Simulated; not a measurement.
Reactions of `CCO[SiH2]OC`.

Gas-phase electronic energies from the program, PBE0-D4/def2-TZVP geometries. CCSD(T)/CBS adds triple-zeta CCSD(T) − MP2 to the extrapolated MP2 energy (def2 sets, frozen cores). This one scheme is used for every species, atoms too. Functionals use def2-TZVPP. Open shells (•) are unrestricted, without spin–orbit coupling. Spin–orbit coupling would lower the free atoms: a little for C, O, Si. Bonds to Ge, Se, Ti are less sure, by a few kJ/mol each and by 10 to 20 or more in all where they break to atoms, as the def2 sets lack core-valence functions. Scalar relativity is left out up to krypton. Each species was taken in one conformer, which may not be the lowest.

| reaction | r2SCAN-D4 (kcal/mol) | CCSD(T)/CBS(def2) (kcal/mol) |
| --- | --- | --- |
| `CCO[SiH2]OC` + `O[SiH3]` → `CO[SiH2]O[SiH3]` + `CCO` | -3.6 | -3.9 |
| `CCO[SiH2]OC` + `[F][Ti]([F])([F])[SeH]` → `CO[SiH2][SeH]` + `CC[O][Ti]([F])([F])[F]` | -0.8 | -1.6 |
| `CCO[SiH2]OC` → 3 C• + 10 H• + 2 O• + Si• | 1468.2 | 1469.5 |
| `CCO[SiH2]OC` + CH₄ → `CCO[SiH2]C` + CH₃OH | 27.8 | 27.7 |
| `CCO[SiH2]OC` + `B[SiH2]C` → `B[SiH2]OCC` + `CO[SiH2]C` | 5.2 | 5.4 |
| `CCO[SiH2]OC` + H₂ → `CCO[SiH3]` + CH₃OH | 23.5 | 22.9 |
| `CCO[SiH2]OC` + `[F][GeH2][AlH2]` → `CCO[SiH3]` + `C[O][GeH]([F])[AlH2]` | 16.1 | 15.8 |
| `CCO[SiH2]OC` + `C#C[SiH](C)Cl` → `CCO[SiH2]C` + `C#C[SiH](Cl)OC` | 1.7 | 2.0 |
| `CCO[SiH2]OC` + `[AlH2][BH][GeH3]` → `CO[SiH2][BH][AlH2]` + `CC[O][GeH3]` | 24.2 | 25.5 |
| `CCO[SiH2]OC` + `N[Si](O)(O)O` → `CO[Si](N)(O)O` + `CO[SiH2]OC` | 16.4 | 17.0 |

Largest T1 diagnostic: 0.023, for `[F][Ti]([F])([F])[SeH]`.

Wall times of runs on species here (2 to 16 atoms): PBE0-D4/def2-TZVPP single point (25 runs), 0.05 to 14 s each on 2 to 4 threads, plus one NVIDIA H100 GPU for 5 of the runs; PBE0-D4/def2-TZVP vibrational analysis (22 runs), 0.15 s to 3.8 min each on 2 to 4 threads, plus one NVIDIA H100 GPU for 2 of the runs. They ran on various AMD EPYC, Arm Neoverse and Intel Xeon processors (where recorded). Some hosts and some GPUs were shared, so the times are rough. The program was a development build.
